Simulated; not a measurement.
Values are calculated unless marked as measured or tabulated.
All-electron atom: Rh III in [Ar] 3d10 4p6 4d9 (not the ground configuration). Code: a radial shooting solver on a logarithmic mesh with Libxc functionals. Model: Dirac Kohn-Sham, PBE, spin-unpolarised, spherical densities, finite nucleus; open shells fill j = l - 1/2 first; Fermi nuclear charge, rms radius 4.4945 fm.

X-ray form factor f0, the Fourier transform of the density (f0(0) = 43):

sin(theta)/lambda (1/angstrom)  f0 (electrons)
0.05                                    42.429
0.1                                     40.834
0.15                                    38.513
0.2                                     35.827
0.25                                    33.090
0.3                                     30.516
0.4                                     26.227
0.5                                     23.096
0.6                                     20.798
0.8                                     17.380
1                                       14.471
1.25                                    11.295
1.5                                      8.893
2                                        6.287

Timing: the run behind this took 0.15 s of wall time on one thread (processor not recorded).
